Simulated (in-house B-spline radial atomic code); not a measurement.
Successive ionisation energies of californium; each step leads to the configuration of the next row (after the last: [Rn] 5f6). Dirac energy differences include first-order Breit, QED and recoil terms. NIST's values go from ground level to ground level; the uncertainty of those that are theory runs from under 0.1 % in few-electron ions to several per cent in heavy many-electron ones. Computed with an all-electron radial atomic-structure program (B-spline basis): Dirac-Hartree-Fock, average of the configuration, finite nuclei.

```json
{"ion": "Cf", "configuration": "[Rn] 5f10 7s2", "ionisation energy (eV)": "5.19", "tabulated value (eV)": "6.281878", "tabulated kind": "measured", "computed minus tabulated (eV)": "-1.09", "highest orbital": "7s1/2", "largest mean radius (bohr)": "4.2373"}
{"ion": "Cf+", "configuration": "[Rn] 5f10 7s1", "ionisation energy (eV)": "?", "tabulated value (eV)": "?", "tabulated kind": "semi-empirical", "computed minus tabulated (eV)": "?", "highest orbital": "?", "largest mean radius (bohr)": "?"}
{"ion": "Cf2+", "configuration": "[Rn] 5f10", "ionisation energy (eV)": "?", "tabulated value (eV)": "?", "tabulated kind": "semi-empirical", "computed minus tabulated (eV)": "?", "highest orbital": "?", "largest mean radius (bohr)": "?"}
{"ion": "Cf3+", "configuration": "[Rn] 5f9", "ionisation energy (eV)": "37.42", "tabulated value (eV)": "37.7", "tabulated kind": "semi-empirical", "computed minus tabulated (eV)": "-0.28", "highest orbital": "5f7/2", "largest mean radius (bohr)": "1.6651"}
{"ion": "Cf4+", "configuration": "[Rn] 5f8", "ionisation energy (eV)": "54.35", "tabulated value (eV)": "51.9", "tabulated kind": "tabulated theory", "computed minus tabulated (eV)": "2.45", "highest orbital": "5f7/2", "largest mean radius (bohr)": "1.6129"}
{"ion": "Cf5+", "configuration": "[Rn] 5f7", "ionisation energy (eV)": "72.41", "tabulated value (eV)": "75", "tabulated kind": "tabulated theory", "computed minus tabulated (eV)": "-2.59", "highest orbital": "5f7/2", "largest mean radius (bohr)": "1.5655"}
```

Q: Fill in the row of Cf+.

A: ionisation energy (eV): 11.24; tabulated value (eV): 12; computed minus tabulated (eV): -0.76; highest orbital: 7s1/2; largest mean radius (bohr): 3.7971.

Q: Fill in the row of Cf2+.

A: ionisation energy (eV): 21.80; tabulated value (eV): 22.4; computed minus tabulated (eV): -0.60; highest orbital: 5f7/2; largest mean radius (bohr): 1.7218.

Q: Where is the largest jump?

A: From Cf to Cf+, by a factor of 2.16 (5.1931 to 11.237 eV); the highest orbital goes from 7s1/2 to 7s1/2.

Where a p, d or f electron is removed, the computed value is a mean over both j, so it misses the tabulated one by a part of the spin-orbit splitting; averaging over terms and missing correlation add to the gap, relatively most at low charge.

Time and hardware: 7 timed runs behind this took 1.7 to 3.3 s of wall time each (median 1.9 s), on one thread (processor not recorded).
